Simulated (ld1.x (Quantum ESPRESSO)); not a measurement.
# Pseudopotential generation for Cu: ultrasoft, PBE, fully relativistic.

| Property | Result |
| --- | --- |
| Element | copper (Cu) |
| Generator | ld1.x (Quantum ESPRESSO) 7.5 |
| Type | ultrasoft |
| Functional | PBE |
| Relativity | fully relativistic |
| Frozen core | [Ne] 3s2 |
| Valence charge | 17 |
| Reference configuration | 3p6 3d9 4s0 4p0 (charge +2) |
| Partial waves | 4s (bound, empty): rcut 1.30, rcutus 1.80 bohr; 4s channel at 0.9 Ry: rcut 1.30, rcutus 1.80 bohr; 3p (bound): rcut 1.25, rcutus 1.30 bohr; 4p (bound, empty): rcut 1.25, rcutus 1.30 bohr; 3d (bound): rcut 0.65, rcutus 0.85 bohr; 3d channel at -1.6 Ry: rcut 0.65, rcutus 0.85 bohr |
| Local potential | all-electron potential smoothed inside 1.80 bohr (lloc = -1) |
| Core correction | a·sin(br)/r model core inside 0.75 bohr |
| Augmentation charge | PSQ, inside the norm-conserving radii |

Open shells are filled in proportion to 2j + 1 (rel_dist='average').

All-electron outer shells of the reference configuration (PBE, scalar-relativistic, ld1.x):

```json
{"shell": "3s", "level (eV)": "-140.29", "outermost node (bohr)": "0.29", "outermost maximum (bohr)": "0.61"}
{"shell": "3p", "level (eV)": "-97.62", "outermost node (bohr)": "0.26", "outermost maximum (bohr)": "0.62"}
{"shell": "3d", "level (eV)": "-29.63", "outermost node (bohr)": "–", "outermost maximum (bohr)": "0.60"}
{"shell": "4s", "level (eV)": "-22.35", "outermost node (bohr)": "0.88", "outermost maximum (bohr)": "1.95"}
{"shell": "4p", "level (eV)": "-15.35", "outermost node (bohr)": "0.95", "outermost maximum (bohr)": "2.36"}
```

(1) Estimate the cutoffs (Ry, on a coarse ladder) from which the occupation-weighted sum of valence levels, in a spherical-Bessel basis at the reference potential, stays within 10 and 1 mRy of its value at 400 Ry.

(2) What does a ghost test show?

(3) Is the overlap operator S = 1 + Σ q|β⟩⟨β| positive definite (Bessel basis up to 400 Ry)?

(4) Which valence shell sets the plane-wave cutoff?

## Answers

(1) 200 Ry and over 300 Ry.

(2) No extra level below or beside the all-electron valence levels (s, p1/2, p3/2, d3/2, d5/2, f tested).

(3) Yes: its lowest eigenvalue is 0.10 (p1/2 channel).

(4) 3d: its level needs 230 Ry to come within 1 mRy, against 70 Ry for 3p.

Test run stopped at test 1 of 7 (negative rho).

The run behind this took 3.6 s of wall time on one thread (processor not recorded).
